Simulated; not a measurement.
Results of a calculation; reference values are marked as such.
Species: the berkelium ion Bk+. Configuration: [Rn] 5f7 7s1 7p2 (not the ground configuration).

Level of theory: Dirac Kohn-Sham, PBE, spin-unpolarised, spherical densities, finite nucleus; open shells fill j = l - 1/2 first; Fermi nuclear charge, rms radius 5.82 fm (estimated from 0.836 A^(1/3) + 0.57 fm) (a radial shooting solver on a logarithmic mesh with Libxc functionals).

Energy parts (eV):
total: -876162.11
kinetic: 1104779.54
electron-nucleus: -2289031.15
Hartree: 322450.98
exchange-correlation: -14361.47

Orbitals (lengths in bohr, moments of r in powers of bohr; <r^-3> diverges for s and p1/2):
| orbital | occ. | eigenvalue (eV) | <r^-3> | <r^4> |
|---|---|---|---|---|
| 1s1/2 | 2 | -131719.4 | - | 1.474e-07 |
| 2s1/2 | 2 | -25125.22 | - | 0.00001943 |
| 2p1/2 | 2 | -24305.48 | - | 0.00001089 |
| 2p3/2 | 4 | -19309.54 | 42910 | 0.00002260 |
| 3s1/2 | 2 | -6464.603 | - | 0.0006895 |
| 3p1/2 | 2 | -6083.126 | - | 0.0005773 |
| 3p3/2 | 4 | -4916.102 | 10890 | 0.0009810 |
| 3d3/2 | 4 | -4310.892 | 1949 | 0.0006121 |
| 3d5/2 | 6 | -4081.565 | 1452 | 0.0007098 |
| 4s1/2 | 2 | -1712.304 | - | 0.01361 |
| 4p1/2 | 2 | -1536.043 | - | 0.01364 |
| 4p3/2 | 4 | -1223.684 | 2961 | 0.02190 |
| 4d3/2 | 4 | -943.4298 | 503.1 | 0.02226 |
| 4d5/2 | 6 | -887.0823 | 363.8 | 0.02528 |
| 4f5/2 | 6 | -518.0204 | 92.83 | 0.02459 |
| 4f7/2 | 8 | -502.6881 | 86.24 | 0.02613 |
| 5s1/2 | 2 | -404.4857 | - | 0.2292 |
| 5p1/2 | 2 | -333.0078 | - | 0.2675 |
| 5p3/2 | 4 | -254.3195 | 742.7 | 0.4331 |
| 5d3/2 | 4 | -149.1192 | 107.3 | 0.6822 |
| 5d5/2 | 6 | -137.3322 | 76.34 | 0.7850 |
| 6s1/2 | 2 | -72.4659 | - | 5.124 |
| 6p1/2 | 2 | -50.6666 | - | 7.869 |
| 6p3/2 | 4 | -37.0704 | 122.4 | 14.38 |
| 5f5/2 | 6 | -23.6578 | 10.52 | 4.403 |
| 5f7/2 | 1 | -22.0036 | 9.532 | 4.954 |
| 7s1/2 | 1 | -13.0529 | - | 193.4 |
| 7p1/2 | 2 | -8.6783 | - | 398.6 |
| 7p3/2 | 0 | -7.0744 | 15.02 | 669.5 |

The highest occupied level is 7p1/2 at -8.678 eV. Summed over all electrons, <r^2> = 91.08 bohr^2, which gives a Langevin (diamagnetic) susceptibility term of -72.1 x 10^-6 cm^3/mol.

Run on one thread of a shared host, so times are rough (Arm Neoverse N1): 0.3 s of CPU time, 0.3 s wall, 16 iterations on 2398 mesh points.
